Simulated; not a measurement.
Reactions of ClFH3InOSi (`[F][In]([Cl])[O][SiH3]`).

Program: an electronic-structure code. Geometries: PBE0-D4/def2-TZVP. ΔE: electronic, gas phase. CCSD(T)/CBS is the MP2 limit (def2-TZVPP, def2-QZVPP) plus CCSD(T) − MP2 in def2-TZVPP, frozen cores. This one scheme is used for every species, atoms too. Functionals use def2-TZVPP. Open shells (•) are unrestricted, without spin–orbit coupling. Spin–orbit coupling would lower the free atoms: a little for Cl, F, O, Si; strongly for In. def2 core potentials past Kr. For Ge, In, Sb outer-core shells are correlated without core-valence functions, so the limit isn't a true one: a few kJ/mol of doubt a bond, and 10 to 20 or more in all where bonds break to atoms. Scalar relativity is left out up to krypton. One conformer a species, not always the lowest.

```csv
reaction,PBE0-D4 (eV),CCSD(T)/CBS(def2) (eV)
`[F][In]([Cl])[O][SiH3]` + `O[SiH3]` → `[SiH3][O][In]([Cl])[O][SiH3]` + H–F,0.11,0.02
`[F][In]([Cl])[O][SiH3]` + `F[CH2][GeH3]` → `[F][In]([F])[O][SiH3]` + `Cl[CH2][GeH3]`,0.36,0.26
`[F][In]([Cl])[O][SiH3]` + H–F → `[F][In]([F])[Cl]` + `O[SiH3]`,-0.11,-0.01
`[F][In]([Cl])[O][SiH3]` → `[O][In]([F])[Cl]`• + `[SiH3]`•,5.35,5.77
`[F][In]([Cl])[O][SiH3]` + `[OH][GeH]([F])[SH]` → `[SiH3][O][In]([SH])[Cl]` + `[OH][GeH]([F])[F]`,-0.71,-0.72
`[F][In]([Cl])[O][SiH3]` + `[NH2][SbH][SiH3]` → `[NH2][In]([Cl])[O][SiH3]` + `[F][SbH][SiH3]`,-0.17,-0.19
`[F][In]([Cl])[O][SiH3]` + `[CH3][GeH2][SH]` → `[F][In]([SH])[O][SiH3]` + `[CH3][GeH2][Cl]`,-0.20,-0.19
`[F][In]([Cl])[O][SiH3]` + `CC` → `C[CH2][In]([F])[Cl]` + `O[SiH3]`,0.32,0.41
`[F][In]([Cl])[O][SiH3]` → Cl• + F• + 3 H• + In• + O• + Si•,25.19,26.05
`[F][In]([Cl])[O][SiH3]` + `COC(C)(C)C` → `CC(C)(C)[O][In]([F])[Cl]` + `CO[SiH3]`,0.11,0.11
```

Largest T1 diagnostic: 0.017, for `[O][In]([F])[Cl]`•.

Wall-clock times of runs on species here (2 to 18 atoms): PBE0-D4/def2-TZVPP single point (24 runs), 0.15 to 18 s each on 2 to 4 threads, plus one NVIDIA H100 GPU for 2 of the runs; PBE0-D4/def2-TZVP vibrational analysis (20 runs), 1.2 s to 4.4 min each on 2 to 4 threads. They ran on various AMD EPYC, Arm Neoverse and Intel Xeon processors (where recorded). Some hosts and some GPUs were shared, and the program was a development build.
